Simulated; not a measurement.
Input (B3LYP-D3(BJ)/def2-TZVP):

Input:
```yaml
crystal:
  periodic: [false, false, false]
  atoms:
    - {symbol: Tl, position_ang: [-1.12287605, -0.76305970, -0.91187695]}
    - {symbol: I, position_ang: [1.10604212, 0.76136089, 0.91948487]}
basis:
  gaussian:
    orbitals: def2-TZVP
hamiltonian:
  xc: b3lyp
  dispersion: d3bj
magnetization: {spin_polarized: true, initial_magnetization: 2}
relax: {f_tol: 0.002, max_steps: 150}
```

End of the output:

```
integrals: 0.03 GiB planned
857 factors; their error is unknown
mean field: 0.41 GiB planned
mean field evaluation 288: about -12798.8003 eV, gradient 5.9e-6 eV
mean field evaluation 320: about -12798.7624 eV, gradient 4.4e-1 eV
mean field evaluation 352: about -12798.3797 eV, gradient 2.8e0 eV
mean field evaluation 384: about -12798.4760 eV, gradient 3.3e-1 eV
mean field evaluation 416: about -12798.8003 eV, gradient 5.9e-6 eV
mean field -12798.80025761 eV, -470.3472341287 hartree, gradient 5.9e-6 eV, S^2 2.003621; 17 other end points of the search recorded, 0 dependent functions left out
the calculation of the forces begins
reference -12798.80046393 eV, -470.3472417110 hartree; 24, 22 occupied and 76, 78 virtual orbitals, 857 factors
Total energy: -12798.89679317 eV, -470.3507817451 hartree
Atom 0 at    -1.283404    -0.872850    -1.043773 Å, force     0.000711     0.000486     0.000584 eV/Å
Atom 1 at     1.266571     0.871151     1.051381 Å, force    -0.000711    -0.000486    -0.000584 eV/Å
Dipole moment:     0.122893     0.084050     0.100974 e Å
```
